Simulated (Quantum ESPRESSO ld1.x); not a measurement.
Values are calculated unless marked as measured or tabulated.
Th2+, 88 electrons, occupied as [Hg] 5f1 6p4 6d1 6f2 (not the ground configuration). Code: ld1.x of Quantum ESPRESSO 7.5. Model: scalar-relativistic Kohn-Sham, LDA (Slater exchange, VWN5 correlation), spin-polarised, spherical densities, point nucleus; open shells are filled with parallel spins first.

Radial electron density D(r) = 4 pi r^2 rho(r):

r (bohr)  D(r) (e/bohr)   spin D(r)
0.002411          57.61   -0.000151
0.002852          68.42   -0.000103
0.003347          79.51  0.00000330
0.003927          90.97    0.000207
0.004646          102.8    0.000590
0.005452          113.0     0.00121
0.006398          121.4     0.00221
0.007568          127.1     0.00388
0.008881          129.1     0.00629
0.01051           127.4      0.0100
0.01233           122.9      0.0150
0.01447           117.5      0.0215
0.01711           113.8      0.0300
0.02008           115.2      0.0390
0.02357           123.6      0.0475
0.02788           139.5      0.0532
0.03272           157.5      0.0529
0.0384            171.6      0.0451
0.04542           175.3      0.0300
0.0533            166.2      0.0161
0.06305           149.7      0.0151
0.07399           139.3      0.0383
0.08683           142.8      0.0838
0.1027            158.3       0.133
0.1205            168.1       0.149
0.1414            158.1       0.130
0.1673            129.2       0.125
0.1964            105.4       0.199
0.2323            103.2       0.348
0.2726            115.4       0.419
0.3199            118.1       0.300
0.3784            97.99      0.0715
0.4441            68.50      0.0377
0.5211            47.07       0.317
0.6164            38.42       0.706
0.7234            35.13       0.842
0.8489            29.31       0.776
1.004             20.82       0.898
1.178             14.06        1.43
1.394             9.768        2.15
1.636             7.221        2.49
1.92              5.038        2.27
2.271             2.999        1.66
2.665             1.630        1.09
3.127            0.9157       0.751
3.699            0.6487       0.614
4.341            0.5740       0.568
5.095            0.4930       0.492
6.027            0.3445       0.344
7.072            0.1866       0.187
8.366           0.06930      0.0693
9.818           0.01844      0.0184
11.52          0.003224     0.00322
13.63         0.0003110    0.000311

D(r) has 4 maxima, at r = 0.00895, 0.0436, 0.122, 0.302 bohr, and minima at 0.0180, 0.0770, 0.216 bohr, inside which lie 1.85, 10.84, 30.10 electrons.

The calculation behind this took 1.4 s of wall time on one thread (processor not recorded).
